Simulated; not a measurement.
Task: Name a neutral molecule of C, Ga, Si and H with zero-point energy (PBE0-D4/def2-TZVP) between 243 and 259 kJ/mol and HOMO energy (PBE0/def2-TZVPP) between -7.45 and -7.15 eV (PBE0-D4/def2-TZVP geometry).

Result: `CC[SiH2][GaH2]` (250.2 kJ/mol, -7.28 eV); `[SiH3]C[CH2][GaH2]` (244.3 kJ/mol, -7.41 eV). Other molecules can fit too; these were computed, each in one conformer that needn't be the lowest.

Wall-clock times of runs on species here: PBE0-D4/def2-TZVP vibrational analysis (2 runs), 1.9 to 3.8 min each. They ran on 4 threads of Arm Neoverse V1 or Intel Xeon 6975P-C. Shared hosts; development build.
